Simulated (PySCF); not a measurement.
A side-by-side comparison of computed properties.

First species: Cu(NH3)(CN), CH3CuN2 (singlet state).
Cartesian coordinates in Å at the PBE0-D3(BJ)/def2-SVP level; atoms count from 1:
```
atom  x, y, z in Å
Cu1    0.0025    0.0038   -0.5875
N2    -0.0014   -0.0141    1.3676
H3    -0.1878    0.9107    1.7593
H4     0.8939   -0.3212    1.7516
H5    -0.7138   -0.6419    1.7445
C6     0.0039    0.0236   -2.4353
N7     0.0027    0.0391   -3.6001
```

Second species: C3H11Ge2NO.
Z-matrix (Å and degrees, PBE0-D3(BJ)/def2-SVP geometry), rows numbered from 1:
```
C 
C   1  1.3506
O   2  1.3567  1  124.21
C   3  1.4000  2  119.52  1     0.48
N   2  1.3822  1  127.06  3  -179.97
Ge  5  1.8539  2  119.38  1     0.44
Ge  5  1.8673  2  116.94  1  -179.90
H   1  1.0889  2  120.80  3  -179.96
H   1  1.0874  2  121.86  3    -0.03
H   4  1.0973  3  106.64  2   179.92
H   4  1.1034  3  111.32  2    60.77
H   4  1.1034  3  111.34  2   -60.94
H   6  1.5398  5  109.53  2    60.27
H   6  1.5398  5  109.49  2   -59.93
H   6  1.5341  5  105.96  2  -179.82
H   7  1.5403  5  103.50  2   179.79
H   7  1.5374  5  111.33  2    62.00
H   7  1.5375  5  111.39  2   -62.38
```

Levels: PBE0/def2-SVPD for dipole moment, HOMO energy, LUMO energy, HOMO–LUMO gap, static isotropic polarisability and electronic spatial extent ⟨r²⟩ about the centre of nuclear charge; TDDFT PBE0/def2-SVPD for lowest singlet excitation; TDA PBE0/def2-SVPD for lowest triplet excitation (Tamm–Dancoff); PBE0-D3(BJ)/def2-SVP for rotational constant A and rotational constant C. Geometries: PBE0-D3(BJ)/def2-SVP. Each structure is a single optimised conformer of the isolated species, non-relativistic unless stated. Electronic properties by PySCF.

Dipoles, sizes and rotational constants follow the conformer. The torsions of the flexible species, by atom-mapped SMILES:
- `[CH2:1]=[C:2]([O:3][CH3:4])[N:5]([GeH3:6])[GeH3:7]`: C1–C2–O3–C4 0°, C1–C2–N5–Ge6 0°

Values for the first species:

| Quantity | Value |
| --- | --- |
| Dipole moment | 11.21 D |
| HOMO energy | -7.13 eV |
| LUMO energy | -1.19 eV |
| HOMO–LUMO gap | 5.94 eV |
| Lowest singlet excitation | 4.92 eV |
| Lowest triplet excitation (Tamm–Dancoff) | 4.35 eV |
| Static isotropic polarisability | 47.9 au |
| Electronic spatial extent ⟨r²⟩ about the centre of nuclear charge | 526 bohr² |
| Rotational constant A | 186.556 GHz |
| Rotational constant C | 2.187 GHz |

**Question.** Estimate the same properties for the second species, and the change in each.

**Answer.** 
| property | first | second | second less first |
| --- | --- | --- | --- |
| dipole moment | 11.21 D | 0.76 D | -10.45 D |
| HOMO energy | -7.13 eV | -5.84 eV | +1.29 eV |
| LUMO energy | -1.19 eV | 0.15 eV | +1.34 eV |
| HOMO–LUMO gap | 5.94 eV | 5.99 eV | +0.05 eV |
| lowest singlet excitation | 4.92 eV | 4.92 eV | 0.00 eV |
| lowest triplet excitation (Tamm–Dancoff) | 4.35 eV | 4.38 eV | +0.03 eV |
| static isotropic polarisability | 47.9 au | 112.3 au | +64.4 au |
| electronic spatial extent ⟨r²⟩ about the centre of nuclear charge | 526 bohr² | 1918 bohr² | +1392 bohr² |
| rotational constant A | 186.556 GHz | 1.309 GHz | -185.247 GHz |
| rotational constant C | 2.187 GHz | 0.538 GHz | -1.649 GHz |

On the first: A dipole of 11.21 D is allowed in C3v, and pure rotational transitions are dipole-allowed. The dipole matches unit charges of opposite sign 2.33 Å apart (1 e·Å = 4.8032 D).

On the second: The principal polarisabilities are 88.5, 122.1 and 126.3 au; their mean is the isotropic value. The polarisability is 16.64 Å³ as a volume (1 au = 0.148185 Å³), or 1.04 au for each of the 108 electrons. The calculation is non-relativistic and has no spin–orbit coupling, an omission that weighs most on germanium.

Wall times with 7 to 18 atoms in the input: PBE0-D3(BJ)/def2-SVP geometry optimisation (2 runs), 14 to 98 s each; TDDFT PBE0/def2-SVPD (2 runs), 13 s to 1.9 min each. They ran on one thread (processor not recorded). The times give a sense of scale, and aren't a controlled comparison.
